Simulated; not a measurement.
Values are calculated unless marked as measured or tabulated.
All-electron atom: the antimony ion Sb4+ in [Kr] 4d10 5s1.

Level of theory: non-relativistic Kohn-Sham, PBE, spin-polarised, spherical densities, point nucleus; open shells are filled with parallel spins first (spin-orbit coupling, left out, can overturn this in heavy ions); relativity is left out, which matters for an element this heavy (a radial shooting solver on a logarithmic mesh with Libxc functionals).

Energy parts (eV):
total: -171759.596
kinetic: 171696.317
electron-nucleus: -406170.569
Hartree: 67191.921
exchange-correlation: -4477.264

Orbitals (lengths in bohr, moments of r in powers of bohr; r(90%) holds 90 % of the orbital's charge):
| orbital | occ. | eigenvalue (eV) | r(90%) | <1/r> | <r^4> | <r^2> |
|---|---|---|---|---|---|---|
| 1s up | 1 | -29213.94 | 0.0530 | 50.47 | 3.577e-06 | 0.001189 |
| 1s down | 1 | -29213.89 | 0.0530 | 50.47 | 3.577e-06 | 0.001189 |
| 2s up | 1 | -4377.786 | 0.198 | 11.55 | 0.0006414 | 0.01944 |
| 2s down | 1 | -4377.762 | 0.198 | 11.55 | 0.0006414 | 0.01944 |
| 2p up | 3 | -4104.471 | 0.178 | 11.56 | 0.0004192 | 0.01463 |
| 2p down | 3 | -4104.443 | 0.178 | 11.56 | 0.0004192 | 0.01463 |
| 3s up | 1 | -889.9893 | 0.504 | 4.182 | 0.02764 | 0.1350 |
| 3s down | 1 | -889.9422 | 0.504 | 4.182 | 0.02764 | 0.1350 |
| 3p up | 3 | -776.5286 | 0.502 | 4.105 | 0.02675 | 0.1298 |
| 3p down | 3 | -776.4813 | 0.502 | 4.105 | 0.02675 | 0.1298 |
| 3d up | 5 | -565.9610 | 0.480 | 3.967 | 0.02237 | 0.1105 |
| 3d down | 5 | -565.9203 | 0.480 | 3.967 | 0.02236 | 0.1105 |
| 4s up | 1 | -180.0895 | 1.18 | 1.678 | 0.8552 | 0.7602 |
| 4s down | 1 | -179.9614 | 1.18 | 1.678 | 0.8511 | 0.7590 |
| 4p up | 3 | -141.6584 | 1.27 | 1.572 | 1.108 | 0.8502 |
| 4p down | 3 | -141.5000 | 1.26 | 1.573 | 1.099 | 0.8476 |
| 4d up | 5 | -77.2221 | 1.54 | 1.315 | 2.422 | 1.187 |
| 4d down | 5 | -76.9190 | 1.53 | 1.320 | 2.360 | 1.175 |
| 5s up | 1 | -48.5420 | 2.87 | 0.6428 | 29.40 | 4.531 |
| 5s down | 0 | -47.2792 | 2.86 | 0.6456 | 28.87 | 4.494 |

The highest occupied level is 5s up at -48.542 eV. Virial ratio -V/T = 2.00037. Summed over all electrons, <r^2> = 25.24 bohr^2, which gives a Langevin (diamagnetic) susceptibility term of -20 x 10^-6 cm^3/mol. Spin moment in Bohr magnetons: 1. The density falls to 0.001 e/bohr^3 at r = 3.18 bohr. The spin density at the nucleus is 27.18 e/bohr^3 (1s 0.10, 2s 0.04, 3s 0.00, 4s -0.11, 5s 27.15).

Cost: the run behind this needed 0.23 s of wall time on one thread (processor not recorded).
